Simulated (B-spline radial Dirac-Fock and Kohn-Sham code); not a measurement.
## Relativistic shifts of the levels of Po²⁺

System: Po²⁺ in the configuration [Xe] 4f14 5d10 6s2 6p2.

Both columns are ΔSCF binding energies of the configuration average from an atomic code on a B-spline grid: non-relativistic Hartree-Fock with a point nucleus, and Dirac-Fock with a finite nucleus and the Coulomb interaction alone, averaged over the two j levels with weights 2j+1.

| shell | Hartree-Fock (eV) | Dirac-Fock (eV) | shift (eV) | shift (%) |
| --- | --- | --- | --- | --- |
| 1s | 83634.9 | 93658.7 | +10023.82 | +11.99 |
| 2s | 14315.4 | 17032.3 | +2716.86 | +18.98 |
| 2p | 13776.2 | 14698.3 | +922.13 | +6.69 |
| 3s | 3517.7 | 4203.5 | +685.79 | +19.50 |
| 3p | 3260.0 | 3519.6 | +259.60 | +7.96 |
| 3d | 2784.0 | 2758.3 | -25.72 | -0.92 |
| 4s | 849.6 | 1026.0 | +176.39 | +20.76 |
| 4p | 734.2 | 796.2 | +62.07 | +8.45 |
| 4d | 522.0 | 511.8 | -10.13 | -1.94 |
| 4f | 231.0 | 207.0 | -24.02 | -10.40 |
| 5s | 176.6 | 211.3 | +34.69 | +19.64 |
| 5p | 134.3 | 143.0 | +8.66 | +6.45 |
| 5d | 63.04 | 58.47 | -4.56 | -7.24 |
| 6s | 32.84 | 37.72 | +4.89 | +14.89 |
| 6p | 24.52 | 25.10 | +0.58 | +2.35 |

Relativity binds 1s, 2s, 2p, 3s, 3p, 4s, 4p, 5s, 5p, 6s, 6p more strongly, among those listed most of all 4s in relative terms, and 3d, 4d, 4f, 5d more weakly, because the contracted s and p shells screen the nucleus better.

Values without a named source are computed, but for edge energies of neutral atoms, which are taken from tables.
